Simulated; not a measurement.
Reaction (substitution at a C–C bond): `CCCCCCCCCC#N` + `OCF` → `N#CCOCF` + `CCCCCCCC`

Calculated with an electronic-structure code (gas phase, PBE0-D4/def2-TZVP geometries, no zero-point term in ΔE). CCSD(T)/CBS adds triple-zeta CCSD(T) − MP2 to the extrapolated MP2 energy (def2 sets, frozen cores). Functionals use def2-TZVPP. Each species was taken in one conformer, which may not be the lowest.

`CCCCCCCCCC#N`:

```xyz
30

C     2.061    1.379    1.739
C     1.236    2.521    1.170
C     0.026    2.102    0.341
C    -1.036    1.310    1.110
C    -0.893   -0.216    1.111
C    -1.630   -0.925   -0.022
C    -1.117   -0.665   -1.434
C     0.320   -1.099   -1.692
C     0.583   -2.584   -1.432
C    -0.286   -3.451   -2.213
N    -0.986   -4.115   -2.837
H     2.940    1.757    2.266
H     1.489    0.778    2.450
H     2.415    0.711    0.948
H     0.892    3.160    1.992
H     1.881    3.152    0.549
H     0.367    1.533   -0.530
H    -0.432    3.011   -0.061
H    -2.027    1.554    0.713
H    -1.042    1.672    2.144
H    -1.293   -0.606    2.052
H     0.165   -0.495    1.105
H    -2.685   -0.632    0.016
H    -1.625   -2.003    0.170
H    -1.205    0.400   -1.673
H    -1.771   -1.185   -2.142
H     0.584   -0.870   -2.727
H     1.013   -0.534   -1.062
H     0.439   -2.827   -0.376
H     1.620   -2.834   -1.674
```

`OCF`:

```xyz
6

O     0.231   -0.836    0.647
C    -0.014    0.345   -0.001
F    -1.268    0.344   -0.580
H     0.348   -1.536   -0.002
H     0.697    0.544   -0.812
H     0.006    1.138    0.748
```

`N#CCOCF`:

```xyz
10

N     3.191   -0.447    0.186
C     2.101   -0.108    0.064
C     0.732    0.359   -0.111
O    -0.155   -0.605    0.409
C    -1.466   -0.370    0.082
F    -1.932    0.767    0.701
H     0.551    0.522   -1.182
H     0.618    1.320    0.403
H    -2.042   -1.221    0.446
H    -1.597   -0.217   -0.998
```

`CCCCCCCC`:

Z-matrix (Å, degrees):
```
C
C 1 1.519
H 1 1.094 2 111.1
H 1 1.094 2 111.1 3 119.5
H 1 1.092 2 111.7 3 -120.2
C 2 1.520 1 113.1 3 -59.8
H 2 1.096 1 109.6 3 178.1
H 2 1.096 1 109.6 3 62.2
C 6 1.519 2 113.5 1 179.8
H 6 1.097 2 109.3 1 57.5
H 6 1.098 2 109.2 1 -57.9
C 9 1.520 6 113.1 2 179.7
H 9 1.096 6 108.9 2 57.0
H 9 1.098 6 109.4 2 -58.3
C 12 1.524 9 114.4 6 176.0
H 12 1.096 9 109.2 6 -60.4
H 12 1.096 9 108.8 6 54.4
C 15 1.525 12 115.3 9 60.0
H 15 1.096 12 108.8 9 -62.5
H 15 1.097 12 108.7 9 -177.6
C 18 1.520 15 113.9 12 59.5
H 18 1.095 15 108.4 12 -178.7
H 18 1.095 15 109.8 12 -63.7
H 21 1.093 18 111.8 15 -64.0
H 21 1.092 18 111.2 15 176.0
H 21 1.094 18 111.1 15 56.1
```

```json
{"species": "`CCCCCCCCCC#N`", "PBE0 energy (Eh)": "-446.86088"}
{"species": "`OCF`", "PBE0 energy (Eh)": "-214.84343"}
{"species": "`N#CCOCF`", "PBE0 energy (Eh)": "-346.26745"}
{"species": "`CCCCCCCC`", "PBE0 energy (Eh)": "-315.42270"}
```

Problem. Work out ΔE.

Solution. ΔE = (-346.26745) + (-315.42270) − (-446.86088) − (-214.84343) = 0.01416 Eh = +8.9 kcal/mol. CCSD(T)/CBS gives +11.7 kcal/mol.

Largest T1 diagnostic among the species: 0.013.

The D4 term adds +3.7 kcal/mol with B3LYP and +2.4 kcal/mol with PBE0; it sums over pairs of atoms, weighted by their polarisabilities, and B3LYP, whose exchange is more repulsive, gets the larger term. In def2-TZVPP, CCSD(T) changes the Hartree–Fock value by +6.1 kcal/mol (the triples alone add +0.6 kcal/mol) and MP2 changes it by +7.9 kcal/mol.

B3LYP here is the variant with VWN-RPA as its local correlation; programs differ in this.

Wall-clock times of runs on species here (6 to 30 atoms): PBE0-D4/def2-TZVPP single point (4 runs), 0.9 to 19 s each on 2 to 6 threads, plus one NVIDIA H100 GPU for 2 of the runs; PBE0-D4/def2-TZVP relaxation (4 runs), 6.5 to 43 s each on 2 to 6 threads, plus one NVIDIA H100 GPU for 2 of the runs; PBE0-D4/def2-TZVP vibrational analysis, 24 s on 2 threads; CCSD(T)/def2-TZVPP single point (4 runs), 7.5 s to 11 min each on 2 to 6 threads, plus one NVIDIA H100 GPU for 2 of the runs. They ran on AMD EPYC 7R13 or Arm Neoverse V2 (where recorded). Some hosts and some GPUs were shared, and the program was a development build.
